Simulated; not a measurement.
A set of 12 reactions (group exchange), with CCSD(T)/CBS values in kJ/mol:

```json
{"reaction": "`C[O][GeH]([F])[AlH2]` + `C=C(O)C#N` → `C=[C](O)[AlH2]` + `C[O][GeH]([F])[C]#N`", "ΔE": "-5.5"}
{"reaction": "`C[B](Cl)[InH2]` + `CBr` → `CB(Cl)CBr` + `[InH3]`", "ΔE": "-19.2"}
{"reaction": "`[OH][GaH2]` + `C[C](F)(Cl)[GeH3]` → `[OH][GaH][GeH3]` + `CC(F)Cl`", "ΔE": "-70.6"}
{"reaction": "`C[Si](N)(O)[SiH3]` + `OBO` → `OB(O)[SiH3]` + `C[SiH](N)O`", "ΔE": "28.7"}
{"reaction": "`[F][Sn]([F])([F])[GeH3]` + `FC(Cl)Br` → `[F][Sn]([F])([F])[F]` + `Cl[CH]([GeH3])Br`", "ΔE": "-26.7"}
{"reaction": "`F/C=[CH]/[GeH3]` + `CC(C)N` → `C[CH](C)[GeH3]` + `N/C=C\\F`", "ΔE": "3.9"}
{"reaction": "`N=C[SiH3]` + `[NH2][GaH2]` → `N=[CH][GaH][NH2]` + SiH₄", "ΔE": "-2.6"}
{"reaction": "`C/C=N\\[SiH2]Cl` + `CS[SiH](O)O` → `O[SiH](O)S[SiH2]Cl` + `C/C=N/C`", "ΔE": "-19.8"}
{"reaction": "`[CH3][In]([CH3])[F]` + `C=CC(Cl)OC` → `C[O][In]([CH3])[F]` + `C=CC(C)Cl`", "ΔE": "-61.8"}
{"reaction": "`CB(C)O` + `CC1C=CC=C1` → `CC1(C)C=CC=C1` + `CBO`", "ΔE": "39.9"}
{"reaction": "`CCB(C)[SiH3]` + `FC[SiH2]S` → `FC([SiH3])[SiH2]S` + `CBCC`", "ΔE": "-8.5"}
{"reaction": "`C=NC[SiH3]` + `C[O][ZnH]` → `[SiH3]C[O][ZnH]` + `C=NC`", "ΔE": "3.7"}
```

Program: an electronic-structure code. Geometries: PBE0-D4/def2-TZVP. ΔE: electronic, gas phase. CBS: MP2 limit from def2 TZ/QZ plus the TZ coupled-cluster correction, frozen cores. This one scheme is used for every species. Double bonds are as drawn, so ΔE can hold a change between cis and trans. DFT in def2-TZVPP. B3LYP here is the variant with VWN-RPA as its local correlation; programs differ in this. Elements past krypton have def2 core potentials. For Br, Ga, Ge, In, Sn outer-core shells are correlated without core-valence functions, which leaves a few kJ/mol of doubt a bond. Scalar relativity is left out up to krypton. Each species was taken in one conformer, which may not be the lowest.

**Question.** Give the mean, mean absolute and largest difference (level minus CCSD(T)/CBS, kJ/mol) for: PBE-D4, r2SCAN-D4, B3LYP-D4, B2PLYP, r2SCAN, HF/def2-TZVPP, MP2/def2-TZVPP, SCS-MP2/def2-TZVPP, HF/def2-QZVPP, MP2/def2-QZVPP, SCS-MP2/def2-QZVPP, HF/CBS(def2), MP2/CBS(def2), CCSD/CBS(def2). (An estimate is asked.)

**Answer.** Computed: 
| level | mean | mean absolute | largest |
| --- | --- | --- | --- |
| PBE-D4 | 5.8 | 9.5 | 32.0 |
| r2SCAN-D4 | 3.7 | 6.5 | 21.7 |
| B3LYP-D4 | 4.0 | 6.7 | 26.2 |
| B2PLYP | 2.1 | 3.9 | 14.2 |
| r2SCAN | 3.9 | 6.5 | 22.3 |
| HF/def2-TZVPP | 1.0 | 6.4 | -10.4 |
| MP2/def2-TZVPP | -1.2 | 3.5 | -7.5 |
| SCS-MP2/def2-TZVPP | -1.3 | 3.3 | -8.2 |
| HF/def2-QZVPP | 0.6 | 6.3 | -9.7 |
| MP2/def2-QZVPP | -1.4 | 2.7 | -8.4 |
| SCS-MP2/def2-QZVPP | -1.5 | 3.4 | -8.6 |
| HF/CBS(def2) | 0.6 | 6.3 | -9.6 |
| MP2/CBS(def2) | -1.4 | 2.6 | -7.8 |
| CCSD/CBS(def2) | 0.3 | 1.1 | -2.6 |

The largest T1 diagnostic in the set is 0.017, for `C[O][ZnH]` (customary mark 0.02).

CCSD(T)/CBS is a level of theory with its own doubt, and the functionals carry their triple-zeta basis error, so these figures describe this set and don't rank the functionals.

Wall times of runs on species here (4 to 17 atoms): PBE-D4/def2-TZVPP single point (48 runs), 0.4 to 9.5 s each on 2 to 4 threads, plus one NVIDIA H100 GPU for 3 of the runs; B3LYP-D4/def2-TZVPP single point (48 runs), 0.6 to 22 s each on 2 to 4 threads, plus one NVIDIA H100 GPU for 3 of the runs; r2SCAN-D4/def2-TZVPP single point (48 runs), 0.7 to 16 s each on 2 to 4 threads, plus one NVIDIA H100 GPU for 3 of the runs; PBE0-D4/def2-TZVP relaxation (48 runs), 2 s to 2.1 min each on 2 to 4 threads, plus one NVIDIA H100 GPU for 7 of the runs; CCSD(T)/def2-QZVPP single point (7 runs), 4.3 to 52 s each on 2 to 4 threads, plus one NVIDIA H100 GPU for 4 of the runs; PBE0-D4/def2-TZVP vibrational analysis (37 runs), 9 s to 12 min each on 2 to 4 threads, plus one NVIDIA H100 GPU for 3 of the runs. They ran on various AMD EPYC, Arm Neoverse and Intel Xeon processors (where recorded). Some hosts and some GPUs were shared, so the times are rough. The program was a development build.
